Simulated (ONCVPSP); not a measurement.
**Pseudopotential generation for La (Z = 57): ONCV, PBE, scalar-relativistic.**

```
Element                 : lanthanum (La)
Generator               : ONCVPSP 4.0.1
Type                    : optimised norm-conserving Vanderbilt (ONCV)
Functional              : PBE
Relativity              : scalar-relativistic
Frozen core             : [Kr] 4d10
Valence charge          : 11
Reference configuration : 5s2 5p6 5d1 6s1 6p1
Partial waves           : 5s+6s: rc 2.90 bohr, ncon 5, nbas 9, qcut 5.4 1/bohr, 2 projectors; 5p+6p: rc 2.85 bohr, ncon 3, nbas 6, qcut 3.9 1/bohr, 2 projectors; 5d: rc 3.15 bohr, ncon 3, nbas 8, qcut 4.6 1/bohr, 2 projectors, debl 1.4 Ha; f scattering state at 0.16 Ha: rc 2.70 bohr, ncon 4, nbas 9, qcut 4.1 1/bohr, 2 projectors, debl 1.65 Ha
Local potential         : polynomial inside 2.05 bohr (lpopt 5, dvloc0 2 Ha)
Core correction         : none
```

In the f channel the program set the typed energies aside and used -0.200, 1.450 Ha.

All-electron outer shells of the reference configuration (PBE, scalar-relativistic, ld1.x):

```csv
shell,level (eV),outermost node (bohr),outermost maximum (bohr)
4d,-104.97,0.32,0.68
5s,-40.03,0.77,1.41
5p,-23.49,0.83,1.58
6s,-4.28,1.86,3.79
5d,-3.96,0.95,2.19
6p,-1.86,2.20,4.93
```

Q: Does the generator finish with these settings?

A: Yes, a potential is produced and its reference levels are reproduced.

Q: Estimate the cutoffs (Ha) at which the residual kinetic energy of the hardest occupied pseudo-wave falls to 1 and 0.1 mHa per electron.

A: 8.8 Ha and 11 Ha. The cutoffs count occupied waves only; projector 2 of the f channel, the hardest unoccupied one, needs 62 Ha at the loose tolerance.

Q: Does the potential have ghost states?

A: No bound ghost flagged but for a GHOST(-) flag that falls on a real empty level of the atom; no localised positive-energy state flagged.

Q: Tests: 5s2 5p6 5d1 6s2 6p0; 5s2 5p6 5d1 6s1 6p0; 5s2 5p6 5d1 6s0 6p0; 5s2 5p6 5d1.5 6s1.5 6p0. Which has the largest error in its energy relative to the reference configuration, and how large is it?

A: 5s2 5p6 5d1 6s0 6p0, with -3.3 meV (all-electron minus pseudo) on +14.48 eV.

Time and hardware: the ONCVPSP run behind this took 5.9 s on one thread (processor not recorded).
